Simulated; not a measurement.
Results of a calculation; reference values are marked as such.
The iridium ion Ir+, configuration [Xe] 4f14 5d7 6s1.

Level of theory: scalar-relativistic Kohn-Sham, LDA (Slater exchange, Perdew-Wang correlation), spin-polarised, spherical densities, finite nucleus; open shells are filled with parallel spins first (spin-orbit coupling, left out, can overturn this in heavy ions); Fermi nuclear charge, rms radius 5.4032 fm (a radial shooting solver on a logarithmic mesh with Libxc functionals).

Energy parts (eV):
| part | energy |
|---|---|
| total | -484737.09 |
| kinetic | 538529.44 |
| electron-nucleus | -1202225.38 |
| Hartree | 188097.22 |
| exchange-correlation | -9138.37 |

Orbitals (lengths in bohr, moments of r in powers of bohr; <r^-3> diverges for s and p1/2; r(max) is where P^2 peaks):
| orbital | occ. | eigenvalue (eV) | r(max) | <r^-3> |
|---|---|---|---|---|
| 1s up | 1 | -76046.42 | 0.01083 | - |
| 1s down | 1 | -76046.39 | 0.01083 | - |
| 2s up | 1 | -13312.28 | 0.06235 | - |
| 2s down | 1 | -13312.09 | 0.06235 | - |
| 2p up | 3 | -11574.68 | 0.05139 | 23020 |
| 2p down | 3 | -11574.53 | 0.05139 | 23020 |
| 3s up | 1 | -3119.581 | 0.1758 | - |
| 3s down | 1 | -3119.482 | 0.1758 | - |
| 3p up | 3 | -2611.254 | 0.1746 | 5212 |
| 3p down | 3 | -2611.150 | 0.1746 | 5212 |
| 3d up | 5 | -2049.600 | 0.1421 | 657.3 |
| 3d down | 5 | -2049.456 | 0.1421 | 657.2 |
| 4s up | 1 | -671.3166 | 0.3974 | - |
| 4s down | 1 | -671.1152 | 0.3974 | - |
| 4p up | 3 | -504.4564 | 0.4176 | 1240 |
| 4p down | 3 | -504.2515 | 0.4176 | 1240 |
| 4d up | 5 | -299.1929 | 0.4263 | 135.4 |
| 4d down | 5 | -298.9490 | 0.4263 | 135.5 |
| 5s up | 1 | -107.1119 | 0.8907 | - |
| 5s down | 1 | -105.7573 | 0.8888 | - |
| 4f up | 7 | -70.9208 | 0.3944 | 24.98 |
| 4f down | 7 | -70.5564 | 0.3942 | 25.07 |
| 5p up | 3 | -63.9677 | 1.003 | 198.8 |
| 5p down | 3 | -62.2982 | 1.000 | 201.6 |
| 5d up | 5 | -16.3875 | 1.303 | 11.11 |
| 6s up | 1 | -14.5555 | 2.308 | - |
| 5d down | 2 | -14.3566 | 1.295 | 11.20 |
| 6s down | 0 | -12.8640 | 2.341 | - |
| 6p up | 0 | -7.8397 | 2.979 | 16.63 |
| 6p down | 0 | -6.7244 | 3.120 | 13.67 |
| 7s up | 0 | -3.3974 | 6.036 | - |
| 7s down | 0 | -3.1686 | 6.358 | - |
| 6d up | 0 | -2.2431 | 5.586 | 0.5699 |
| 6d down | 0 | -2.0468 | 6.145 | 0.4255 |
| 5f up | 0 | -0.9081 | 13.75 | 0.001247 |
| 5f down | 0 | -0.8978 | 14.14 | 0.0008734 |

The highest occupied level is 5d down at -14.357 eV. The density falls to 0.001 e/bohr^3 at r = 4.07 bohr. The electron density at the nucleus is 1.94e+06 e/bohr^3 (large components only). For comparison, the ionisation energy in NIST's Atomic Spectra Database is 17.0 eV (semi-empirical). In exact Kohn-Sham theory the highest level is minus the ionisation energy, but local and semilocal functionals leave it too shallow, through self-interaction and a potential that decays too fast; potentials with the right tail come closer. The spin density at the nucleus is 127.2 e/bohr^3 (1s 0.2, 2s -1.0, 3s -0.1, 4s 0.7, 5s -12.5, 6s 140.0). Spin moment in Bohr magnetons: 4.

Run on one thread of a shared host, so times are rough (Arm Neoverse N1): 0.41 s of CPU time, 0.42 s wall, 15 iterations on 2398 mesh points.
